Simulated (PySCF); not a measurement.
PySCF job for C4H6F2, SMILES F[C@H]1C[C@@H](F)C1, PBE0/def2-TZVP. Geometry optimised at PBE0-D3(BJ)/def2-SVP. The structure was generated by enumeration; whether it is a known compound was not checked.

```python
import numpy as np
from pyscf import gto, scf, dft, lo
from pyscf.data import radii
from pyscf.prop.polarizability import rks as pol

mol = gto.M(
    atom='''
    F     0.00000000   -2.14295485   -0.45269897
    C    -0.00000000   -1.05628318    0.37280760
    C    -1.07655494    0.00000000    0.11187186
    C    -0.00000000    1.05628318    0.37280760
    F     0.00000000    2.14295484   -0.45269897
    C     1.07655494    0.00000000    0.11187186
    H    -0.00000000   -1.41976006    1.41391304
    H    -1.99673427    0.00000000    0.71201933
    H    -1.32672471    0.00000000   -0.95971842
    H    -0.00000000    1.41976006    1.41391304
    H     1.32672471    0.00000000   -0.95971843
    H     1.99673428    0.00000000    0.71201933
    ''',
    basis='def2-TZVP',
    charge=0,
    spin=0,
    symmetry=True,
    max_memory=1600,
    verbose=4,
)
mf = dft.RKS(mol, xc='pbe0').density_fit(auxbasis='def2-universal-jkfit')
mf.grids.level = 3
mf.conv_tol = 1e-10
mf.max_cycle = 100
mf.kernel()
mf.analyze()

# [left out here: the lines that compute and print the populations, bond orders and multipoles]
```

It prints:

```
[...]
MO #181 (B2 #48), energy= 4.37631414439907 occ= 0
MO #182 (B1 #44), energy= 4.39907364622924 occ= 0
MO #183 (A1 #64), energy= 4.41056812335098 occ= 0
MO #184 (B1 #45), energy= 4.45125448308187 occ= 0
MO #185 (A1 #65), energy= 4.53637860773774 occ= 0
MO #186 (A1 #66), energy= 4.7143416938956 occ= 0
MO #187 (A1 #67), energy= 4.80008064321755 occ= 0
MO #188 (B2 #49), energy= 4.81374667316175 occ= 0
MO #189 (B1 #46), energy= 4.87020223035988 occ= 0
MO #190 (A2 #28), energy= 4.96623900972883 occ= 0
MO #191 (A1 #68), energy= 5.31057886962357 occ= 0
MO #192 (B2 #50), energy= 5.3808929992403 occ= 0
MO #193 (B1 #47), energy= 6.90256962376113 occ= 0
MO #194 (A2 #29), energy= 6.90295929181285 occ= 0
MO #195 (B2 #51), energy= 6.90421102403119 occ= 0
MO #196 (A1 #69), energy= 6.90449102039157 occ= 0
MO #197 (B2 #52), energy= 7.0032769385754 occ= 0
MO #198 (B1 #48), energy= 7.00676296441629 occ= 0
MO #199 (A1 #70), energy= 7.01008577557122 occ= 0
MO #200 (A2 #30), energy= 7.01297130467644 occ= 0
MO #201 (A2 #31), energy= 7.26801934600853 occ= 0
MO #202 (A1 #71), energy= 7.29624337566066 occ= 0
MO #203 (B2 #53), energy= 7.32607667042655 occ= 0
MO #204 (A1 #72), energy= 7.33067485221521 occ= 0
MO #205 (B1 #49), energy= 7.34026427550972 occ= 0
MO #206 (B2 #54), energy= 7.38776431420965 occ= 0
MO #207 (A2 #32), energy= 8.39895187721692 occ= 0
MO #208 (B2 #55), energy= 8.41419526852119 occ= 0
MO #209 (A1 #73), energy= 8.44174211786295 occ= 0
MO #210 (B1 #50), energy= 8.44845881966063 occ= 0
MO #211 (A2 #33), energy= 8.81464647594884 occ= 0
MO #212 (B2 #56), energy= 8.85081459595479 occ= 0
MO #213 (A1 #74), energy= 8.86171521303226 occ= 0
MO #214 (B1 #51), energy= 8.88863797996333 occ= 0
MO #215 (A1 #75), energy= 9.02907508120904 occ= 0
MO #216 (B2 #57), energy= 9.03202252160215 occ= 0
MO #217 (A1 #76), energy= 22.3893834100265 occ= 0
MO #218 (A1 #77), energy= 22.5086412532375 occ= 0
MO #219 (B1 #52), energy= 22.5867737286305 occ= 0
MO #220 (B2 #58), energy= 22.7097519189385 occ= 0
MO #221 (B2 #59), energy= 57.3768861989379 occ= 0
MO #222 (A1 #78), energy= 57.4021062771747 occ= 0
 ** Mulliken pop on meta-lowdin orthogonal AOs  **
 ** Mulliken pop  **
pop of  0 F 1s            1.99997
pop of  0 F 2s            1.84006
pop of  0 F 3s            0.00420
pop of  0 F 4s            0.00058
pop of  0 F 5s            0.00002
pop of  0 F 2px           1.95389
pop of  0 F 2py           1.69585
pop of  0 F 2pz           1.80196
pop of  0 F 3px           0.00298
pop of  0 F 3py           0.00181
pop of  0 F 3pz           0.00288
pop of  0 F 4px           0.00027
pop of  0 F 4py           0.00022
pop of  0 F 4pz           0.00021
pop of  0 F 3dxy          0.00074
pop of  0 F 3dyz          0.00282
pop of  0 F 3dz^2         0.00078
pop of  0 F 3dxz          0.00044
pop of  0 F 3dx2-y2       0.00149
pop of  0 F 4dxy          0.00006
pop of  0 F 4dyz          0.00030
pop of  0 F 4dz^2         0.00007
pop of  0 F 4dxz          0.00004
pop of  0 F 4dx2-y2       0.00017
pop of  0 F 4f-3          0.00004
pop of  0 F 4f-2          0.00003
pop of  0 F 4f-1          0.00007
pop of  0 F 4f+0          0.00003
pop of  0 F 4f+1          0.00000
pop of  0 F 4f+2          0.00011
pop of  0 F 4f+3          0.00002
pop of  1 C 1s            1.99991
pop of  1 C 2s            0.97041
pop of  1 C 3s            0.00456
pop of  1 C 4s            0.00045
pop of  1 C 5s            0.00007
pop of  1 C 2px           1.03025
pop of  1 C 2py           0.79269
pop of  1 C 2pz           0.95893
pop of  1 C 3px           0.00353
pop of  1 C 3py           0.00788
pop of  1 C 3pz           0.00537
pop of  1 C 4px           0.00010
pop of  1 C 4py           0.00022
pop of  1 C 4pz           0.00059
pop of  1 C 3dxy          0.00339
pop of  1 C 3dyz          0.00179
pop of  1 C 3dz^2         0.00435
pop of  1 C 3dxz          0.00126
pop of  1 C 3dx2-y2       0.00132
pop of  1 C 4dxy          0.00014
pop of  1 C 4dyz          0.00062
pop of  1 C 4dz^2         0.00019
pop of  1 C 4dxz          0.00010
pop of  1 C 4dx2-y2       0.00044
pop of  1 C 4f-3          0.00043
pop of  1 C 4f-2          0.00012
pop of  1 C 4f-1          0.00079
pop of  1 C 4f+0          0.00049
pop of  1 C 4f+1          0.00001
pop of  1 C 4f+2          0.00016
pop of  1 C 4f+3          0.00020
pop of  2 C 1s            1.99991
pop of  2 C 2s            1.03166
pop of  2 C 3s            0.00232
pop of  2 C 4s            0.00133
pop of  2 C 5s            0.00006
pop of  2 C 2px           1.04807
pop of  2 C 2py           1.01930
pop of  2 C 2pz           1.13251
pop of  2 C 3px           0.00335
pop of  2 C 3py           0.00334
pop of  2 C 3pz           0.00245
pop of  2 C 4px           0.00041
pop of  2 C 4py           0.00036
pop of  2 C 4pz           0.00051
pop of  2 C 3dxy          0.00163
pop of  2 C 3dyz          0.00036
pop of  2 C 3dz^2         0.00204
pop of  2 C 3dxz          0.00094
pop of  2 C 3dx2-y2       0.00102
pop of  2 C 4dxy          0.00019
pop of  2 C 4dyz          0.00022
pop of  2 C 4dz^2         0.00035
pop of  2 C 4dxz          0.00047
pop of  2 C 4dx2-y2       0.00035
pop of  2 C 4f-3          0.00008
pop of  2 C 4f-2          0.00005
pop of  2 C 4f-1          0.00002
pop of  2 C 4f+0          0.00067
pop of  2 C 4f+1          0.00057
pop of  2 C 4f+2          0.00019
pop of  2 C 4f+3          0.00052
pop of  3 C 1s            1.99991
pop of  3 C 2s            0.97041
pop of  3 C 3s            0.00456
pop of  3 C 4s            0.00045
pop of  3 C 5s            0.00007
pop of  3 C 2px           1.03025
pop of  3 C 2py           0.79269
pop of  3 C 2pz           0.95893
pop of  3 C 3px           0.00353
pop of  3 C 3py           0.00788
pop of  3 C 3pz           0.00537
pop of  3 C 4px           0.00010
pop of  3 C 4py           0.00022
pop of  3 C 4pz           0.00059
pop of  3 C 3dxy          0.00339
pop of  3 C 3dyz          0.00179
pop of  3 C 3dz^2         0.00435
pop of  3 C 3dxz          0.00126
pop of  3 C 3dx2-y2       0.00132
pop of  3 C 4dxy          0.00014
pop of  3 C 4dyz          0.00062
pop of  3 C 4dz^2         0.00019
pop of  3 C 4dxz          0.00010
pop of  3 C 4dx2-y2       0.00044
pop of  3 C 4f-3          0.00043
pop of  3 C 4f-2          0.00012
pop of  3 C 4f-1          0.00079
pop of  3 C 4f+0          0.00049
pop of  3 C 4f+1          0.00001
pop of  3 C 4f+2          0.00016
pop of  3 C 4f+3          0.00020
pop of  4 F 1s            1.99997
pop of  4 F 2s            1.84006
pop of  4 F 3s            0.00420
pop of  4 F 4s            0.00058
pop of  4 F 5s            0.00002
pop of  4 F 2px           1.95389
pop of  4 F 2py           1.69585
pop of  4 F 2pz           1.80196
pop of  4 F 3px           0.00298
pop of  4 F 3py           0.00181
pop of  4 F 3pz           0.00288
pop of  4 F 4px           0.00027
pop of  4 F 4py           0.00022
pop of  4 F 4pz           0.00021
pop of  4 F 3dxy          0.00074
pop of  4 F 3dyz          0.00282
pop of  4 F 3dz^2         0.00078
pop of  4 F 3dxz          0.00044
pop of  4 F 3dx2-y2       0.00149
pop of  4 F 4dxy          0.00006
pop of  4 F 4dyz          0.00030
pop of  4 F 4dz^2         0.00007
pop of  4 F 4dxz          0.00004
pop of  4 F 4dx2-y2       0.00017
pop of  4 F 4f-3          0.00004
pop of  4 F 4f-2          0.00003
pop of  4 F 4f-1          0.00007
pop of  4 F 4f+0          0.00003
pop of  4 F 4f+1          0.00000
pop of  4 F 4f+2          0.00011
pop of  4 F 4f+3          0.00002
pop of  5 C 1s            1.99991
pop of  5 C 2s            1.03166
pop of  5 C 3s            0.00232
pop of  5 C 4s            0.00133
pop of  5 C 5s            0.00006
pop of  5 C 2px           1.04807
pop of  5 C 2py           1.01930
pop of  5 C 2pz           1.13251
pop of  5 C 3px           0.00335
pop of  5 C 3py           0.00334
pop of  5 C 3pz           0.00245
pop of  5 C 4px           0.00041
pop of  5 C 4py           0.00036
pop of  5 C 4pz           0.00051
pop of  5 C 3dxy          0.00163
pop of  5 C 3dyz          0.00036
pop of  5 C 3dz^2         0.00204
pop of  5 C 3dxz          0.00094
pop of  5 C 3dx2-y2       0.00102
pop of  5 C 4dxy          0.00019
pop of  5 C 4dyz          0.00022
pop of  5 C 4dz^2         0.00035
pop of  5 C 4dxz          0.00047
pop of  5 C 4dx2-y2       0.00035
pop of  5 C 4f-3          0.00008
pop of  5 C 4f-2          0.00005
pop of  5 C 4f-1          0.00002
pop of  5 C 4f+0          0.00067
pop of  5 C 4f+1          0.00057
pop of  5 C 4f+2          0.00019
pop of  5 C 4f+3          0.00052
pop of  6 H 1s            0.88493
pop of  6 H 2s            0.00507
pop of  6 H 3s            0.00264
pop of  6 H 2px           0.00014
pop of  6 H 2py           0.00051
pop of  6 H 2pz           0.00081
pop of  7 H 1s            0.87510
pop of  7 H 2s            0.00445
pop of  7 H 3s            0.00230
pop of  7 H 2px           0.00053
pop of  7 H 2py           0.00006
pop of  7 H 2pz           0.00025
pop of  8 H 1s            0.85649
pop of  8 H 2s            0.00521
pop of  8 H 3s            0.00254
pop of  8 H 2px           0.00018
pop of  8 H 2py           0.00006
pop of  8 H 2pz           0.00066
pop of  9 H 1s            0.88493
pop of  9 H 2s            0.00507
pop of  9 H 3s            0.00264
pop of  9 H 2px           0.00014
pop of  9 H 2py           0.00051
pop of  9 H 2pz           0.00081
pop of  10 H 1s           0.85649
pop of  10 H 2s           0.00521
pop of  10 H 3s           0.00254
pop of  10 H 2px          0.00018
pop of  10 H 2py          0.00006
pop of  10 H 2pz          0.00066
pop of  11 H 1s           0.87510
pop of  11 H 2s           0.00445
pop of  11 H 3s           0.00230
pop of  11 H 2px          0.00053
pop of  11 H 2py          0.00006
pop of  11 H 2pz          0.00025
 [note: PySCF takes these on meta-Lowdin orbitals]
 ** Mulliken atomic charges  **
charge of    0F =     -0.31209
charge of    1C =      0.20925
charge of    2C =     -0.25522
charge of    3C =      0.20925
charge of    4F =     -0.31209
charge of    5C =     -0.25522
charge of    6H =      0.10591
charge of    7H =      0.11731
charge of    8H =      0.13485
charge of    9H =      0.10591
charge of   10H =      0.13485
charge of   11H =      0.11731
Dipole moment(X, Y, Z, Debye):  0.00000, -0.00000,  1.72663
Mulliken charges [-0.215   0.0691 -0.1603  0.0691 -0.215  -0.1603  0.0711  0.1228  0.1124
  0.0711  0.1124  0.1228] spin [0. 0. 0. 0. 0. 0. 0. 0. 0. 0. 0. 0.]
lowdin charges [ 0.1205 -0.3353 -0.2067 -0.3353  0.1205 -0.2067  0.1349  0.1304  0.1562
  0.1349  0.1562  0.1304] spin [0. 0. 0. 0. 0. 0. 0. 0. 0. 0. 0. 0.]
meta_lowdin charges [-0.3121  0.2092 -0.2552  0.2092 -0.3121 -0.2552  0.1059  0.1173  0.1348
  0.1059  0.1348  0.1173] spin [0. 0. 0. 0. 0. 0. 0. 0. 0. 0. 0. 0.]
IAO charges [-0.3216  0.1894 -0.3159  0.1894 -0.3216 -0.3159  0.1354  0.1472  0.1654
  0.1354  0.1654  0.1472] spin [0. 0. 0. 0. 0. 0. 0. 0. 0. 0. 0. 0.]
bond order F1-C2: Mayer 1.049, Wiberg (Lowdin) 1.680
bond order C2-C3: Mayer 0.998, Wiberg (Lowdin) 1.154
bond order C2-C4: Mayer 0.037, Wiberg (Lowdin) 0.310
bond order C3-C4: Mayer 0.998, Wiberg (Lowdin) 1.154
bond order C4-F5: Mayer 1.049, Wiberg (Lowdin) 1.680
bond order C2-C6: Mayer 0.998, Wiberg (Lowdin) 1.154
bond order C3-C6: Mayer -0.022, Wiberg (Lowdin) 0.287
bond order C4-C6: Mayer 0.998, Wiberg (Lowdin) 1.154
bond order C2-H7: Mayer 0.990, Wiberg (Lowdin) 0.842
bond order C3-H8: Mayer 0.946, Wiberg (Lowdin) 0.875
bond order C3-H9: Mayer 0.916, Wiberg (Lowdin) 0.831
bond order C4-H10: Mayer 0.990, Wiberg (Lowdin) 0.842
bond order C6-H11: Mayer 0.916, Wiberg (Lowdin) 0.831
bond order C6-H12: Mayer 0.946, Wiberg (Lowdin) 0.875
dipole / D [ 0.     -0.      1.7266] traceless quadrupole (Buckingham) / D A [[  4.8872   0.      -0.    ]
 [  0.     -10.0513   0.    ]
 [ -0.       0.       5.1641]]
ESP charges [-0.2698  0.3681 -0.4775  0.3681 -0.2698 -0.4775  0.0469  0.1369  0.1954
  0.0469  0.1954  0.1369]
Isotropic polarizability 46.0582499672
Polarizability anisotropy 4.20635271778
```

Self-consistency was reached.

Cost: roughly 80 core-seconds.
